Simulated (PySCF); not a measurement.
Here is a job for PySCF.
```python
from pyscf import gto, scf, solvent

mol = gto.Mole()
mol.atom = '''
    C    -1.227706   -0.073850   -0.030003
    Si    0.596173    0.035862    0.014569
    H    -1.874065    0.777805    0.162899
    H    -1.757220   -0.996238   -0.251641
    H     1.395171   -1.160051    0.235060
    H     1.255923    1.319522   -0.170272
'''
mol.basis = 'def2-svp'
mol.charge = 1
mol.spin = 1
mol.verbose = 3
mol.build()

mf = scf.UHF(mol)
mf = mf.ddCOSMO()
mf.with_solvent.eps = 35.688
mf.kernel()
mf.analyze()
```

Problem. What does this run give for the HOMO energy, <S^2>, number of basis functions, nuclear repulsion energy, total energy?

Solution. 
The HOMO energy is -12.26 eV and the <S^2> comes out as 0.757. The number of basis functions is 52, the nuclear repulsion energy comes out as 49.4207 Eh and the total energy comes out as -328.7713 Eh.

These values belong to the state on which the SCF converged, which isn't shown to be the lowest.
